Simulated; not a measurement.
Results of a calculation; reference values are marked as such.
Problem. These are the eigenvalues of the occupied orbitals of an atom or ion with whole-number occupations (eV). Code: a radial shooting solver on a logarithmic mesh with Libxc functionals. Model: scalar-relativistic Kohn-Sham, PBEsol, spin-polarised, spherical densities, finite nucleus; Fermi nuclear charge, rms radius of each element as measured or else 0.836 A^(1/3) + 0.57 fm.

| orbital | eigenvalue |
|---|---|
| 1s | -148123.7 |
| 2s | -35478.79 |
| 2p | -30364.04 |
| 3s | -14436.62 |

Which element is it, and in what charge state? The configuration may be excited. Open shells, if any, are filled with parallel spins first.

Solution. Z = 99, einsteinium, charge +87: Es87+ in [Ne] 3s2. The list shows which subshells hold electrons but not how many an open one holds; the 1s level, -5443.4 hartree, gives Z - s = 104.3 by -(Z - s)^2/2, which with screening and relativity narrows Z to a few neighbours, and the depths of the outer levels then fix element, charge and occupations together.

Run time: the run behind this took 0.09 s (wall time) on one thread (processor not recorded).
